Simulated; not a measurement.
Md44+, 57 electrons, occupied as [Kr] 4d10 4f11. Calculated with a radial shooting solver on a logarithmic mesh with Libxc functionals: non-relativistic Kohn-Sham, PBE, spin-polarised, spherical densities, point nucleus; open shells are filled with parallel spins first (spin-orbit coupling, left out, can overturn this in heavy ions); relativity is left out, which matters for an element this heavy.

X-ray form factor f0, the Fourier transform of the density (f0(0) = 57):

sin(theta)/lambda (1/angstrom),f0 (electrons)
0.05,56.940
0.1,56.759
0.15,56.460
0.2,56.044
0.25,55.517
0.3,54.881
0.4,53.309
0.5,51.382
0.6,49.161
0.8,44.112
1,38.717
1.25,32.224
1.5,26.617
2,18.904

The run behind this took 0.18 s of wall time on one thread (processor not recorded).
